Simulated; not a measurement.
Consider the formal exchange of groups at a C–C bond: `C#CC` + `C[SiH2]C` → `C#CC[SiH2]C` + CH₄.

Program: an electronic-structure code. Geometries: PBE0-D4/def2-TZVP. ΔE: electronic, gas phase. CCSD(T)/CBS adds triple-zeta CCSD(T) − MP2 to the extrapolated MP2 energy (def2 sets, frozen cores). This one scheme is used for every species. DFT in def2-TZVPP. One conformer a species, not always the lowest.

```tsv
level	ΔE (kcal/mol)	difference from CCSD(T)/CBS
ωB97X-V	-1.2	0.3
r2SCAN	-1.3	0.2
PBE0	-0.7	0.8
HF/def2-TZVPP	0.2	1.7
MP2/def2-TZVPP	-2.2	-0.7
HF/def2-QZVPP	0.3	1.8
MP2/def2-QZVPP	-2.2	-0.7
SCS-MP2/def2-QZVPP	-1.6	-0.1
HF/CBS(def2)	0.3	1.8
CCSD/CBS(def2)	-1.1	0.4
CCSD(T)/CBS	-1.5	0
```

Largest T1 diagnostic among the species: 0.011.

In def2-TZVPP, CCSD(T) changes the Hartree–Fock value by −1.7 kcal/mol (the triples alone add −0.4 kcal/mol) and MP2 changes it by −2.4 kcal/mol. The D4 term adds −1.4 kcal/mol with B3LYP and −0.8 kcal/mol with PBE0; it sums over pairs of atoms, weighted by their polarisabilities, and B3LYP, whose exchange is more repulsive, gets the larger term.

B3LYP here is the variant with VWN-RPA as its local correlation; programs differ in this.

CCSD(T)/CBS has its own doubt, a few kJ/mol and more with outer-core shells, so smaller differences from it don't rank the levels.

Wall times of runs on species here (5 to 13 atoms): PBE0-D4/def2-TZVPP single point (4 runs), 0.25 to 3.1 s each; CCSD(T)/def2-TZVPP single point (4 runs), 0.55 s to 2.7 min each. They ran on 2 to 4 threads of Arm Neoverse V1 (where recorded). Some hosts were shared, and the program was a development build.
